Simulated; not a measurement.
Compare A (`[CH3][GeH2][CH](F)F`) with its isomer B (`[CH3][GeH]([F])[CH2]F`).

Calculated with an electronic-structure code (gas phase, PBE0-D4/def2-TZVP geometries, no zero-point term in ΔE). CBS: MP2 limit from def2 TZ/QZ plus the TZ coupled-cluster correction, frozen cores. DFT in def2-TZVPP. B3LYP here is the variant with VWN-RPA as its local correlation; programs differ in this. For Ge outer-core shells are correlated without core-valence functions, which leaves a few kJ/mol of doubt a bond. Scalar relativity is left out up to krypton. Each species was taken in one conformer, which may not be the lowest.

Problem. Which is lower in electronic energy at CCSD(T)/CBS, and by how much? (Best estimate.)

Solution. The calculation gave: B, by 30.6 kcal/mol.

Problem. Give E(B) − E(A) in kcal/mol with CCSD/def2-TZVPP, ωB97M-V, PBE0-D4, B3LYP, MP2/def2-TZVPP, PBE-D4, B2PLYP. (Best estimate.)

Solution. The calculation gave: CCSD/def2-TZVPP -30.2, ωB97M-V -29.2, PBE0-D4 -28.3, B3LYP -29.5, MP2/def2-TZVPP -31.8, PBE-D4 -27.4, B2PLYP -30.5. None reverses the order clearly.

Largest T1 diagnostic: 0.012.

From PBE to PBE0 (25 % exact exchange), in def2-TZVPP and without D4, E(B) − E(A) moves by −0.9 kcal/mol.

Wall-clock times of runs on species here (11 atoms): PBE-D4/def2-TZVPP single point (2 runs), 2.9 to 3.2 s each; CCSD(T)/def2-TZVPP single point (2 runs), 5.2 to 6.8 min each. They ran on 4 threads of Arm Neoverse V1 or Arm Neoverse V2. The hosts were shared, and the program was a development build.
